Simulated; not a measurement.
Input (HF/def2-TZVP):

Input:
```yaml
crystal:
  periodic: [false, false, false]
  atoms:
    - {symbol: S, position_ang: [-0.00000000, -0.00000000, -0.95276010]}
    - {symbol: S, position_ang: [0.00000000, 0.00000000, 0.95276010]}
basis:
  gaussian:
    orbitals: def2-TZVP
hamiltonian:
  xc: {name: HF}
relax: {f_tol: 0.003, max_steps: 100}
```

End of the output:

```
mean field -21633.89678847 eV, -795.0310429943 hartree, gradient 1.5e-5 eV, S^2 0.000000; 0 other end points of the search recorded, 0 dependent functions left out
the calculation of the forces begins
reference -21633.89678847 eV, -795.0310429943 hartree; 16, 16 occupied and 58, 58 virtual orbitals, 644 factors
relax step   3: F+E_penalty+E_count = -21633.89678847 eV  Δ(F+E_penalty+E_count) = -1.526e-3 eV  max|allowed force component| = 2.198e-3 eV/Å  Δτ_max = 0.0044 Å  (30 SCF iters, accepted)
integrals: 0.01 GiB planned
644 factors; their error is unknown
mean field: 0.11 GiB planned
mean field evaluation 32: about -21633.6797 eV, gradient 6.8e-5 eV
mean field -21633.89678847 eV, -795.0310429943 hartree, gradient 1.5e-5 eV, S^2 0.000000; 1 other end points of the search recorded, 0 dependent functions left out
the calculation of the forces begins
reference -21633.89678847 eV, -795.0310429943 hartree; 16, 16 occupied and 58, 58 virtual orbitals, 644 factors
Total energy: -21633.89678847 eV, -795.0310429943 hartree
Atom 0 at     0.000000     0.000000    -0.931665 Å, force    -0.000000     0.000000     0.002198 eV/Å
Atom 1 at    -0.000000    -0.000000     0.931665 Å, force     0.000000    -0.000000    -0.002198 eV/Å
Dipole moment:     0.000000    -0.000000     0.000000 e Å
```

This is an excited singlet: at this geometry the triplet lies 0.73 eV lower at CCSD(T)/CBS(aug-cc-pV(T+d)Z,aug-cc-pV(Q+d)Z).
